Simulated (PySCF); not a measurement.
# Ionisation energy of At²⁺ by level of theory

At²⁺ [Xe] 4f14 5d10 6s2 6p3 (4S) → At³⁺ [Xe] 4f14 5d10 6s2 6p2 (3P), as a difference of total energies. All numbers are calculated (PySCF 2.14, a scalar-relativistic core potential, in aug-cc-pVTZ-PP with ECP60MDF (6s5p4d2f, 55 functions)). Correlated levels: valence: 5s2 5p6 5d10 frozen. The calculations carry no spin-orbit coupling.

**Question.** Order these methods by the ionisation energy they give, lowest first.
A. LDA
B. MP2 (valence)
C. PBE
D. BP86

**Answer.** B (28.591 eV), C (28.626 eV), D (28.743 eV), A (28.852 eV).

Spin-orbit coupling is strong in these open shells (close to jj coupling). The scalar numbers leave it out and a first-order estimate fails, so it can dominate the gap to the real levels.

Errors of the correlated levels include the incompleteness of this basis and the frozen core.

For comparison: 26.58 ± 0.05 eV (semi-empirical (NIST evaluation); NIST Atomic Spectra Database, ionization energies).
